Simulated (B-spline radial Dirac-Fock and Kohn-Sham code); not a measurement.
Bk: scattering cross sections and density moments

System: neutral berkelium, [Rn] 5f9 7s1 7p1 (not the ground configuration).

Input file task.json (cfg lists n, l and occupation; rrms is the nuclear radius in fm):

```json
{"items": [{
  "Z": 97,
  "q": 0,
  "cfg": [[1, 0, 2], [2, 0, 2], [2, 1, 6], [3, 0, 2], [3, 1, 6], [3, 2, 10], [4, 0, 2], [4, 1, 6], [4, 2, 10], [4, 3, 14], [5, 0, 2], [5, 1, 6], [5, 2, 10], [5, 3, 9], [6, 0, 2], [6, 1, 6], [7, 0, 1], [7, 1, 1]],
  "A": 247,
  "rrms": 5.8153,
  "do": ["scatter"],
  "s": [0.0, 0.05, 0.1, 0.15, 0.2, 0.25, 0.3, 0.35, 0.4, 0.45, 0.5, 0.6, 0.7, 0.8, 0.9, 1.0, 1.1, 1.2, 1.4, 1.6, 1.8, 2.0, 2.5, 3.0, 3.5, 4.0, 5.0, 6.0],
  "pz": [0, 0.1, 0.2, 0.3, 0.4, 0.5, 0.6, 0.8, 1.0, 1.2, 1.4, 1.6, 1.8, 2.0, 2.5, 3.0, 4.0, 5.0, 7.0, 10.0, 15.0, 20.0, 30.0, 40.0, 60.0, 100.0],
  "hv_scatter": [2000, 8047.8, 10000, 17479.3, 30000, 50000, 200000, 500000]
}]}
```

Run with: `python xray_run.py task.json out`

Calculated with a radial atomic solver, using Dirac-Fock orbitals of the configuration average with a finite nucleus.

```
Sum of ⟨r⟩                          : 60.37 bohr
Sum of ⟨r²⟩                         : 118.9 bohr²
Sum of ⟨1/r⟩                        : 867.64 per bohr
Langevin diamagnetic susceptibility : -94.1 × 10⁻⁶ cm³/mol
Lamb shielding (α²/3)Σ⟨1/r⟩         : 15400 ppm
```

Coherent scattering is the Thomson cross section weighted by f₀², without anomalous dispersion; incoherent scattering is Klein-Nishina weighted by S. The Lamb formula is the non-relativistic shielding expression. Electron correlation is left out.

```csv
hν (keV),coherent (b),incoherent (b),incoherent per electron (b)
2,5482,4.079,0.0421
8.0478,2905,15.16,0.156
10,2442,17.78,0.183
17.4793,1414,25.34,0.261
30,716.1,32.18,0.332
50,348.2,37.25,0.384
200,34.72,36.00,0.371
500,6.509,27.19,0.280
```

Incoherent scattering overtakes coherent scattering between 50 and 200 keV.
